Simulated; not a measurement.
Reactions of C2H6SeSi, SMILES `[SeH]C1C[SiH2]1`.

Computed with an electronic-structure code on PBE0-D4/def2-TZVP structures; ΔE is electronic, products minus reactants. CBS: MP2 limit from def2 TZ/QZ plus the TZ coupled-cluster correction, frozen cores. This one scheme is used for every species. DFT in def2-TZVPP. Elements past krypton have def2 core potentials. For Ge, Se, Sn outer-core shells are correlated without core-valence functions, which leaves a few kJ/mol of doubt a bond. Scalar relativity is left out up to krypton. Each species was taken in one conformer, which may not be the lowest.

```csv
reaction,B2PLYP (kJ/mol),HF/CBS(def2) (kJ/mol),ωB97X-V (kJ/mol),CCSD/CBS(def2) (kJ/mol)
`[SeH]C1C[SiH2]1` + `[CH3][AlH][OH]` → `[CH3][Al]([OH])[SeH]` + `C1C[SiH2]1`,-167,-175,-164,-169
`[SeH]C1C[SiH2]1` + `[NH2][AlH2]` → `[NH2][AlH][SeH]` + `C1C[SiH2]1`,-164,-173,-161,-166
`[SeH]C1C[SiH2]1` + `O=[CH][GeH3]` → `O=[CH][GeH2][SeH]` + `C1C[SiH2]1`,-105,-111,-102,-103
`[SeH]C1C[SiH2]1` + `CC(F)F` → `CC(F)(F)[SeH]` + `C1C[SiH2]1`,14,23,11,16
`[SeH]C1C[SiH2]1` + `C=COC` → `CO/C=C\[SeH]` + `C1C[SiH2]1`,6,7,8,10
`[SeH]C1C[SiH2]1` + `CC1=NCO1` → `[SeH]C1=NCO1` + `CC1C[SiH2]1`,28,41,31,34
`[SeH]C1C[SiH2]1` + `[CH3][AlH][CH3]` → `[CH3][Al]([CH3])[SeH]` + `C1C[SiH2]1`,-177,-182,-174,-179
`[SeH]C1C[SiH2]1` + H₂O → `OC1C[SiH2]1` + H₂Se,54,43,50,62
`[SeH]C1C[SiH2]1` + `[SnH4]` → `[SnH3][CH]1C[SiH2]1` + H₂Se,-30,-29,-29,-38
```

Problem. Give the CCSD(T)/CBS values in the same order. (Estimate.)

Solution. The calculation gave: -167, -164, -102, 15, 11, 32, -177, 64, -39 kJ/mol.

Largest T1 diagnostic: 0.014, for `O=[CH][GeH3]`.

Wall times of runs on species here (3 to 12 atoms): PBE0-D4/def2-TZVPP single point (22 runs), 0.2 to 4.5 s each; wB97X-V/def2-TZVPP single point (22 runs), 0.5 to 13 s each; CCSD(T)/def2-TZVPP single point (22 runs), 0.3 s to 9.5 min each; PBE0-D4/def2-TZVP vibrational analysis (17 runs), 0.8 s to 3.8 min each. They ran on 2 to 4 threads of various AMD EPYC, Arm Neoverse and Intel Xeon processors (where recorded). Some hosts were shared with other jobs. The program was a development build.
